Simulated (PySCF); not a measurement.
The complex [Fe(NCSe)4]2- (charge -2) contains Fe(II), shell d6. The structure is a PBE0-D3(BJ)/def2-SVP, IEF-PCM water geometry optimised for multiplicity 5; coordination tetrahedral, point group Cs, metal–donor distances 2.00 Å.

Method (PySCF 2.14, density fitting): CASSCF(6,5) with orbitals averaged over all microstates of the shell, strongly contracted NEVPT2 on the averaged canonical orbitals; basis x2c-TZVPall on the metal, x2c-SVPall elsewhere; spin-free X2C; IEF-PCM water; spin-orbit coupling by state interaction with the mean-field operator over all roots.

CASSCF energies above the lowest CASSCF root:

| state | CASSCF / cm⁻¹ |
| --- | --- |
| 5A'' (from 5E) | 0 |
| 5A' (from 5E) | 333 |
| 5A' (from 5T2) | 3604 |
| 5A' (from 5T2) | 4757 |
| 5A'' (from 5T2) | 4765 |
| 3A' (from 3T1) | 18733 |
| 3A'' (from 3T1) | 18750 |
| 3A'' (from 3T1) | 19563 |
| 3A'' (from 3E) | 21536 |
| 3A' (from 3E) | 21604 |
| 3A'' | 22110 |
| 3A' | 22118 |
| 3A'' (from 3T1) | 22753 |
| 3A' (from 3T2) | 22924 |
| 3A'' | 23680 |
| 3A' | 23700 |
| 3A'' (from 3A2) | 25268 |
| 3A'' (from 3T1) | 25584 |
| 3T1-like | 26410 |
| 3A' (from 3T2) | 26515 |
| 3A' (from 3A1) | 26821 |
| 3A' (from 3T2) | 27444 |

Question: How does dynamic correlation (SC-NEVPT2) move these states?

Answer: 
| state | NEVPT2 / cm⁻¹ | shift / cm⁻¹ |
| --- | --- | --- |
| 5A'' (from 5E) | 0 | 0 |
| 5A' (from 5E) | 329 | -4 |
| 5A' (from 5T2) | 4258 | +654 |
| 5A' (from 5T2) | 5594 | +837 |
| 5A'' (from 5T2) | 5604 | +839 |
| 3A' (from 3T1) | 16362 | -2370 |
| 3A'' (from 3T1) | 16390 | -2361 |
| 3A'' (from 3T1) | 17533 | -2030 |
| 3A'' (from 3E) | 20404 | -1132 |
| 3A' (from 3E) | 20499 | -1105 |
| 3A'' | 19900 | -2210 |
| 3A' | 19922 | -2196 |
| 3A'' (from 3T1) | 20338 | -2415 |
| 3A' (from 3T2) | 21472 | -1451 |
| 3A'' | 21981 | -1699 |
| 3A' | 22012 | -1689 |
| 3A'' (from 3A2) | 22601 | -2666 |
| 3A'' (from 3T1) | 24396 | -1189 |
| 3T1-like | 25536 | -874 |
| 3A' (from 3T2) | 24849 | -1666 |
| 3A' (from 3A1) | 24489 | -2332 |
| 3A' (from 3T2) | 26057 | -1387 |

NEVPT2 lifts 5A' (from 5T2) from 3604 to 4258 cm⁻¹; on the d shell alone such lifts tend to overshoot. Gaps between spin states lean to high spin in this active space.

Time and hardware: the PySCF run behind this (13 atoms in its input) needed 1.7 min (wall time) on one thread of Arm Neoverse V2, with a peak memory of 1.3 GiB. The host was shared with other jobs, which can slow a run.
